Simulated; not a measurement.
Computed with an electronic-structure code on PBE0-D4/def2-TZVP structures; ΔE is electronic, products minus reactants. CCSD(T)/CBS is the MP2 limit (def2-TZVPP, def2-QZVPP) plus CCSD(T) − MP2 in def2-TZVPP, frozen cores. This one scheme is used for every species. DFT in def2-TZVPP. For Ge outer-core shells are correlated without core-valence functions, which leaves a few kJ/mol of doubt a bond. Scalar relativity is left out up to krypton. Each species was taken in one conformer, which may not be the lowest.

Consider the redistribution: `[OH][AlH][Cl]` + `C[S][Ge]([CH3])([F])[F]` → `C[S][AlH][Cl]` + `[CH3][Ge]([OH])([F])[F]`.

`[OH][AlH][Cl]`:

```xyz
5

O     0.578   -0.843    0.783
Al   -0.381    0.305    0.012
Cl    0.061    0.878   -1.955
H     1.335   -1.270    0.383
H    -1.593    0.930    0.777
```

`C[S][Ge]([CH3])([F])[F]`:

Z-matrix (Å, degrees):
```
C
S 1 1.820
H 1 1.089 2 111.0
H 1 1.089 2 105.9 3 -118.1
H 1 1.090 2 111.8 3 123.8
Ge 2 2.187 1 98.1 3 -57.5
F 6 1.727 2 106.0 1 166.1
C 6 1.926 2 120.1 1 -69.7
F 6 1.735 2 108.0 1 53.5
H 8 1.090 6 108.8 2 178.3
H 8 1.090 6 109.5 2 -61.7
H 8 1.090 6 110.0 2 58.7
```

`C[S][AlH][Cl]`:

```xyz
8

C    -0.648   -0.498    1.170
S     0.745    0.632    0.837
Al    0.763    0.587   -1.320
Cl    2.200    1.736   -2.315
H    -1.088   -0.887    0.251
H    -0.285   -1.331    1.770
H    -1.411    0.044    1.727
H    -0.276   -0.284   -2.121
```

`[CH3][Ge]([OH])([F])[F]`:

Z-matrix (Å, degrees):
```
C
Ge 1 1.911
H 1 1.089 2 109.3
H 1 1.090 2 109.4 3 -120.0
H 1 1.090 2 109.4 3 120.0
O 2 1.747 1 112.4 3 179.9
F 2 1.727 1 112.2 3 -57.7
F 2 1.727 1 112.3 3 57.5
H 6 0.961 2 113.6 1 -179.8
```

Q: Is it downhill or uphill in electronic energy at CCSD(T)/CBS, and by how much? (Best estimate.)

A: The calculation gave: Uphill: ΔE = +0.32 eV.

Q: What do these levels give: BLYP-D4, PBE-QIDH, PBE, BLYP, SCS-MP2/def2-TZVPP, CCSD/def2-TZVPP? (Best estimate.)

A: the program gave: BLYP-D4 0.41, PBE-QIDH 0.29, PBE 0.31, BLYP 0.37, SCS-MP2/def2-TZVPP 0.32, CCSD/def2-TZVPP 0.30 eV.

Q: What do rigid-rotor, harmonic-oscillator terms from PBE0-D4/def2-TZVP frequencies (298.15 K, 1 bar) make of the CCSD(T)/CBS value? (Estimate.)

A: Computed: ΔZPE = +0.01 eV, ΔH = +0.33 eV, ΔS = 3 J/(mol·K), ΔG = +0.32 eV. Modes under 50 cm⁻¹ make the entropy rough.

Largest T1 diagnostic among the species: 0.012.

In def2-TZVPP, CCSD(T) changes the Hartree–Fock value by +0.06 eV (the triples alone add +0.00 eV) and MP2 changes it by +0.08 eV. From BLYP to BHLYP (50 % exact exchange), in def2-TZVPP and without D4, ΔE moves by −0.05 eV. The D4 term adds +0.04 eV with B3LYP and +0.02 eV with PBE0; it sums over pairs of atoms, weighted by their polarisabilities, and B3LYP, whose exchange is more repulsive, gets the larger term.

B3LYP here is the variant with VWN-RPA as its local correlation; programs differ in this.

Wall times of runs on species here (5 to 12 atoms): BLYP-D4/def2-TZVPP single point (4 runs), 0.55 to 2.6 s each on 2 to 4 threads, plus one NVIDIA H100 GPU for one of the runs; PBE0-D4/def2-TZVPP single point (4 runs), 0.9 to 3.3 s each on 2 to 4 threads, plus one NVIDIA H100 GPU for one of the runs; MP2/def2-QZVPP single point (3 runs), 10 to 17 s each on 2 to 4 threads, plus one NVIDIA H100 GPU for one of the runs; CCSD(T)/def2-TZVPP single point (4 runs), 5.5 s to 2.4 min each on 2 to 4 threads, plus one NVIDIA H100 GPU for one of the runs; PBE0-D4/def2-TZVP vibrational analysis (4 runs), 18 s to 2.1 min each on 2 to 4 threads, plus one NVIDIA H100 GPU for one of the runs; CCSD(T)/def2-QZVPP single point, 3.2 min on 2 threads. The processor wasn't recorded. Some GPUs were shared with other jobs. The program was a development build.
